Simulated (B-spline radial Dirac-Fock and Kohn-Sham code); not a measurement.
Relativistic shifts of the levels of Np⁶³⁺

System: Np⁶³⁺ in the configuration [Ar] 3d10 4s2.

Both columns are ΔSCF binding energies of the configuration average from a radial finite-basis atomic code: non-relativistic Hartree-Fock with a point nucleus, and Dirac-Fock with a finite nucleus and the Coulomb interaction alone, averaged over the two j levels with weights 2j+1.

```tsv
shell	Hartree-Fock (eV)	Dirac-Fock (eV)	shift (eV)	shift (%)
1s	107267.7	123468.8	+16201.11	+15.10
2s	21936.1	26488.7	+4552.63	+20.75
2p	21344.8	22968.4	+1623.63	+7.61
3s	8222.0	9492.7	+1270.72	+15.46
3p	7942.3	8472.3	+530.02	+6.67
3d	7448.1	7484.6	+36.49	+0.49
4s	4192.6	4667.1	+474.48	+11.32
```

Relativity binds 1s, 2s, 2p, 3s, 3p, 3d, 4s more strongly, among those listed most of all 2s in relative terms.

Values without a named source are computed, but for edge energies of neutral atoms, which are taken from tables.
